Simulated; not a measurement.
Task: Valence configurations of neutral radium (all share [Rn]). Method: scalar-relativistic Kohn-Sham, PBE, spin-unpolarised, spherical densities, finite nucleus; Fermi nuclear charge, rms radius 5.7211 fm; computed with a radial shooting solver on a logarithmic mesh with Libxc functionals. Order these by energy: 7s1.5 7p0.5; 5f0.5 7s1.5; 6d0.5 7s1.5; 5f2; 6d2; 7p2; 7s2; 6d1 7s1; 7s1 7p1; 5f1 7s1.

Result: From the lowest, in eV above it: 7s2 0.000; 6d0.5 7s1.5 0.984; 7s1.5 7p0.5 1.151; 6d1 7s1 1.975; 5f0.5 7s1.5 1.975; 7s1 7p1 2.336; 6d2 3.962; 5f1 7s1 4.435; 7p2 4.800; 5f2 9.572. NIST lists [Rn] 7s2 as the ground configuration; this level of theory agrees among the configurations tried. The energies are those of spherical spin-averaged densities, not of single terms.

Cost: 10 timed runs behind this took 0.18 to 0.43 s of wall time each (median 0.19 s), on one thread (processor not recorded).
